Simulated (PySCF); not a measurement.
These compounds are isomers of formula C6H9N3O.

A. SMILES C=Cn1nnc(OC)c1C
B. SMILES O=C(C1=CN(CC)N=N1)C
C. `Cn1c(C=C)c(OC)nn1`
D. SMILES C=Cn1nnc(C)c1OC
E. `C=CCn1ncc(OC)n1`

Spectrum 1. ¹H NMR (300 MHz, computed): δ 8.09 (s, 1H), 4.52 (q, 2H), 2.87 (s, 3H), 1.51 (t, 3H). ¹³C{¹H} NMR (computed): δ 197.8 (C), 154.5 (C), 131.3 (CH), 46.7 (CH2), 30.7 (CH3), 20.6 (CH3).

Spectrum 2. ¹H NMR (300 MHz, computed): δ 6.77 (m, 1H), 6.40 (m, 1H), 5.66 (m, 1H), 4.37 (s, 3H), 4.05 (s, 3H). ¹³C{¹H} NMR (computed): δ 166.9 (C), 126.4 (CH), 124.4 (C), 122.1 (CH2), 58.0 (CH3), 35.9 (CH3).

Spectrum 3. ¹H NMR (300 MHz, computed): δ 7.03 (m, 1H), 6.92 (m, 1H), 5.34 (m, 1H), 4.31 (s, 3H), 2.31 (s, 3H). ¹³C{¹H} NMR (computed): δ 165.2 (C), 132.7 (CH), 118.8 (C), 109.8 (CH2), 58.0 (CH3), 8.1 (CH3).

Spectrum 4. ¹H NMR (300 MHz, computed): δ 7.17 (s, 1H), 6.42 (m, 1H), 5.61 (m, 1H), 5.46 (m, 1H), 4.85 (d, 2H), 4.06 (s, 3H). ¹³C{¹H} NMR (computed): δ 168.6 (C), 144.5 (CH), 124.6 (CH), 124.4 (CH2), 61.0 (CH2), 57.8 (CH3).

Spectrum 5. ¹H NMR (300 MHz, computed): δ 7.04 (m, 1H), 6.60 (m, 1H), 5.22 (m, 1H), 4.30 (s, 3H), 2.72 (s, 3H). ¹³C{¹H} NMR (computed): δ 155.4 (C), 131.4 (CH), 123.2 (C), 107.8 (CH2), 58.8 (CH3), 13.9 (CH3).

PySCF 2.14.0 with density-fitted response routines calculation with shieldings: GIAO PBE0/pcSseg-1 and GFN2-xTB geometry; one computed conformer, rapidly exchanging positions averaged, non-relativistic Hamiltonian, gas phase.

δ = σ(ref) − σ, references computed at the same level: ¹H (σ = 31.72 ppm) and ¹³C (σ = 186.93 ppm) vs TMS. Where no couplings were computed, multiplicities follow the n + 1 count of equivalent neighbours, and m marks all less simple cases (inequivalent or close neighbours, rings, F or P nearby). Shifts are as computed. Against solution values, carbons near 30 ppm lie about +3 ppm off and those near 130 ppm about +5 ppm. Of 1211 compounds with measured shifts, 218 miss one by over three times the rms of a fit or turn the order of signals round; such compounds aren't used in these exercises.

**Question.** Match each spectrum to its structure.

**Answer.** 1–B, 2–C, 3–A, 4–E, 5–D.

- Spectrum 1 (B): 6 ¹³C signals; δC 197.8 is a ketone carbonyl carbon; δC 46.7 is an sp3 CH2 bonded to N.
- Spectrum 2 (C): 6 ¹³C signals; δC 166.9 is an aromatic carbon bearing oxygen; δC 126.4 is an alkene CH.
- Spectrum 3 (A): 6 ¹³C signals; δC 165.2 is an aromatic carbon bearing oxygen; δC 132.7 is an alkene CH.
- Spectrum 4 (E): 6 ¹³C signals; δC 168.6 is an aromatic carbon bearing oxygen; δC 144.5 is an alkene CH.
- Spectrum 5 (D): 6 ¹³C signals; δC 155.4 is an aromatic carbon bearing oxygen; δC 131.4 is an alkene CH.

Cost: 5 timed runs behind this (PBE0/pcSseg-1 NMR shielding; inputs of 19 atoms) needed 40 s to 2.4 min of wall time each (median 70 s), on one thread of AMD EPYC 7R43 (where recorded). Some hosts were shared with other jobs.
